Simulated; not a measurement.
Reactions of `BN(C)CN`.

Computed with an electronic-structure code on PBE0-D4/def2-TZVP structures; ΔE is electronic, products minus reactants. CCSD(T)/CBS adds triple-zeta CCSD(T) − MP2 to the extrapolated MP2 energy (def2 sets, frozen cores). This one scheme is used for every species, atoms too. Open shells (•) are unrestricted, without spin–orbit coupling. Spin–orbit coupling would lower the free atoms: a little for B, C. One conformer a species, not always the lowest.

Order these by ΔE at CCSD(T)/CBS, lowest first. (An estimate is asked.)
A. `BN(C)CN` + NH₃ → `BN` + `CNCN`
B. `BN(C)CN` + `C=C(F)Cl` → `B/C=C(\F)Cl` + `CNCN`
C. `BN(C)CN` + H–F → `BN(C)CF` + NH₃
D. `BN(C)CN` → `CNB(C)N`
E. `BN(C)CN` → B• + 2 C• + 9 H• + 2 N•
F. `BN(C)CN` + `[SiH3]O[SiH2][SiH3]` → `B[SiH]([SiH3])O[SiH3]` + `CNCN`
G. `BN(C)CN` + silanol → `NC[SiH2]O` + `BNC`
H. `BN(C)CN` + H₂ → `BN(C)C` + NH₃

D (-205.0 kJ/mol), H (-83.8 kJ/mol), G (-40.0 kJ/mol), C (+1.7 kJ/mol), A (+13.8 kJ/mol), B (+120.2 kJ/mol), F (+176.0 kJ/mol), E (+5212.0 kJ/mol).

Largest T1 diagnostic: 0.014, for B•.

Wall times of runs on species here: PBE0-D4/def2-TZVP vibrational analysis (12 runs), 0.15 s to 5 min each. They ran on 2 to 4 threads of various AMD EPYC and Arm Neoverse processors (where recorded). Some shared hosts; development build.
